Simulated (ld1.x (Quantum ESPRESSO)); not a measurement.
# Logarithmic derivatives: polonium, PAW

ld1.x (Quantum ESPRESSO) 7.5 input, shortened:

```
&input
   title='Po', zed=84., rel=1, dft='PBESOL', iswitch=3,
   config='[Xe] 4f14 5d10 6s2 6p4'
 /
 &inputp
   pseudotype=3, lpaw=.true., tm=.true., lloc=-1, rcloc=1.95,
   nlcc=.false.,
   which_augfun='PSQ', rmatch_augfun_nc=.true.
 /
4
6S  1  0   2.00   0.00  1.85  1.95  0.0
6S  1  0   0.00   0.65  1.85  1.95  0.0
6P  2  1   4.00   0.00  2.05  2.75  0.0
6P  2  1   0.00   2.25  2.05  2.75  0.0
 &test
   configts(1)='6s2 6p4'
 /
```

The phase is arctan(r·u′/u) with u = r·R(r), unwrapped; energies in Ry, scanned from -3 to 5 Ry. A pole is an energy at which the radial function vanishes at the test radius. The pseudo phase is shifted by a multiple of π to meet the all-electron one at the reference energy, and phase errors are pseudo minus all-electron; the curves can meet again beyond the range given. Levels narrower than the energy grid can be missing from the lists of poles.

For each channel, where are the poles, and over which energies does the pseudopotential scatter like the atom?

| channel | radius (bohr) | reference energy (Ry) | poles, all-electron | poles, pseudo | unbroken range about the reference energy with phases within 0.05 rad | phase error 1 Ry above the reference energy (rad) |
| --- | --- | --- | --- | --- | --- | --- |
| s | 3.01 | -1.25 | -0.81 | -0.81 | below 2.4 | +0.000 |
| p | 3.01 | -0.42 | 0.62 | 0.61, 4.77 | below 3.2 | -0.001 |

Note: ghost state, extra bound levels that the all-electron valence spectrum of the same l lacks: d at -5.7 eV. A true bound ghost makes a file unfit for plane-wave use.

Phases in the p channel:

```csv
E (Ry),all-electron,pseudo
-3.00,1.349,1.348
-2.76,1.335,1.334
-2.52,1.319,1.318
-2.28,1.298,1.297
-2.04,1.272,1.271
-1.80,1.236,1.236
-1.56,1.185,1.185
-1.32,1.106,1.105
-1.08,0.964,0.963
-0.84,0.652,0.651
-0.60,-0.104,-0.103
-0.36,-0.915,-0.915
-0.12,-1.262,-1.262
0.12,-1.419,-1.419
0.36,-1.508,-1.508
0.60,-1.567,-1.568
0.84,-1.613,-1.613
1.08,-1.651,-1.651
1.32,-1.686,-1.686
1.56,-1.721,-1.722
1.80,-1.760,-1.760
2.04,-1.804,-1.804
2.28,-1.862,-1.861
2.52,-1.941,-1.941
2.76,-2.062,-2.064
3.00,-2.273,-2.284
3.24,-2.682,-2.734
3.48,-3.348,-3.470
3.72,-3.901,-4.021
3.96,-4.192,-4.296
4.20,-4.347,-4.449
4.44,-4.441,-4.557
4.68,-4.503,-4.662
4.92,-4.547,-4.864
```

The phases are scanned on a grid, which can step over a narrow ghost, so a range of agreement may be shorter than given.

The run behind this needed 4.8 s on one thread (processor not recorded).
